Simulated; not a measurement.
## Telling isomers of FH4NSiSn apart by their spectra

These gas-phase data were calculated for one isomer of FH4NSiSn at B3LYP-D3(BJ)/def2-SVP (harmonic, unscaled wavenumbers; equilibrium rotational constants with average atomic masses):

```
rotational constants            : 7.956, 1.351, 1.171 GHz
all wavenumbers above 1500 cm⁻¹ : 3532, 2209, 2203, 2193
```

Candidates:

(1) `[F][Sn][NH][SiH3]`, a singlet
(2) `F[SiH2][NH][SnH]`, a singlet

Which structure fits?

Candidate (1). No mode falls between 1650 and 2000 cm⁻¹, where the Sn–H stretch of (2) would stand.

The same quantities for all candidates:

```tsv
	rotational constants (GHz)	wavenumbers above 1500 cm⁻¹	E above the lowest, B3LYP-D3(BJ)/def2-SVP (kcal/mol)
(1)	7.956, 1.351, 1.171	3532, 2209, 2203, 2193	5.8
(2)	10.72, 1, 0.9639	3554, 2279, 2234, 1680	0.0
```

Each candidate is one conformer. Atoms past krypton carry core potentials. Programs: an electronic-structure code.

Cost: 4 timed runs behind this (inputs of 8 atoms) took 32 s to 1.9 min of wall time each, on one thread of Intel Xeon 6975P-C (Granite Rapids). The hosts were shared with other jobs. The program was a development build.
